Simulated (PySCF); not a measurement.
All values below come from TPSSh-D3(BJ)/def2-TZVP // TPSS-D3(BJ)/def2-SVP (PySCF). All species are isolated molecules in the gas phase. One relaxed conformer stands for a flexible species; it need not be the lowest. 

Reference species: [Zn(N(CH3)2)2] (neutral, multiplicity 1).

| Quantity | Result |
|---|---|
| HOMO | -5.03 eV |
| LUMO | -0.56 eV |
| HOMO–LUMO gap | 4.47 eV |
| charge on the central atom (Mulliken) | 0.16 e |

Changed species: [Zn(N(CH3)2)(Br)] (1 of 2 N(CH3)2 replaced by Br; the reference has 0 of 2 N(CH3)2 replaced by Br).

Give the shifts of the HOMO, LUMO, HOMO–LUMO gap and charge on the central atom (Mulliken).

the HOMO decreases by 0.42 eV, to -5.45 eV; the LUMO decreases by 0.80 eV, to -1.36 eV; the HOMO–LUMO gap falls by 0.38 eV, to 4.09 eV; the charge on the central atom (Mulliken) goes up by 0.19 e, to 0.35 e.
